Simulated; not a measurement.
Saddle point of CH8BNO, singlet (CH₅BO ([BH2][O][CH3]) + NH₃ → BNH₄ ([BH2][NH2]) + CH₄O ([CH3][OH]); bonds formed: O2–H6; dative contacts that become bonds: B1–N7; bonds broken: B1–O2, H6–N7), PBE0-D4/def2-TZVP structure:

```
12
angstrom
B -0.6904 -0.2518 0.7482
O 0.6433 0.4866 0.2638
C 0.5595 1.4247 -0.7889
H -0.8160 -0.1097 1.9357
H -1.6151 0.0959 0.0541
H 0.7774 -0.6465 -0.0059
N -0.0880 -1.6313 0.3217
H 0.0563 2.3233 -0.4281
H 1.5686 1.6868 -1.1122
H -0.0078 1.0261 -1.6369
H 0.1761 -2.2676 1.0597
H -0.5637 -2.1364 -0.4110
```

Energies are electronic, without zero-point energy. Barriers and step energies count from the start structure reached by relaxing down the imaginary mode; all methods use the PBE0-D4 structures, on which another method's saddle can fall below an end. Basis: def2-TZVPP, with def2-QZVPP for the basis limit; cores frozen in the correlated methods. B3LYP uses VWN-RPA correlation. Extrapolation: Hartree–Fock as exp(−7.88 √X), correlation as X^−2.97.

```csv
method,barrier (kcal/mol),step energy (kcal/mol)
SPW92,?,14.37
PBE-D4,19.26,8.56
BLYP-D4,21.31,5.45
r2SCAN-D4,21.43,9.25
B97M-V,25.18,8.73
PBE0-D4,21.76,9.44
B3LYP-D4,?,6.38
r2SCAN0-D4,23.08,9.79
BHLYP-D4,26.20,7.16
CAM-B3LYP-D4,?,7.35
wB97X-V,23.08,8.35
wB97M-V,22.82,7.90
B2PLYP,23.15,6.62
PBE-QIDH,23.04,10.13
RPA on PBE,22.75,7.32
HF,32.70,3.28
MP2,22.06,9.16
CCSD,24.98,7.80
CCSD(T),23.45,8.33
```

(1) Fill in the withheld barriers. (An estimate is asked for; the value comes from the calculation.)

T1 diagnostic: at most 0.012.

Answers

(1) Computed: B3LYP-D4 23.04; CAM-B3LYP-D4 22.88; SPW92 15.50 kcal/mol. Each is the energy of the saddle less that of the start structure, by the same method.

For comparison, the barrier by CCSD(T) at an estimated basis limit (MP2 extrapolated from triple and quadruple zeta, plus CCSD(T) − MP2 in triple zeta) is 23.46 kcal/mol.

Labels in which every atom is bracketed show which atoms are joined, not bond orders.

For scale, one of the runs: CCSD(T)/def2-TZVPP, 236 basis functions, launched by `dft run in.yaml --threads 4 --pin off --events-out ev --progress --plain --max-ram 9574MiB`. Hardware: 4 CPU threads of an Arm Neoverse V1, shared host. Wall time 83 s; peak host memory 4.6 GiB.
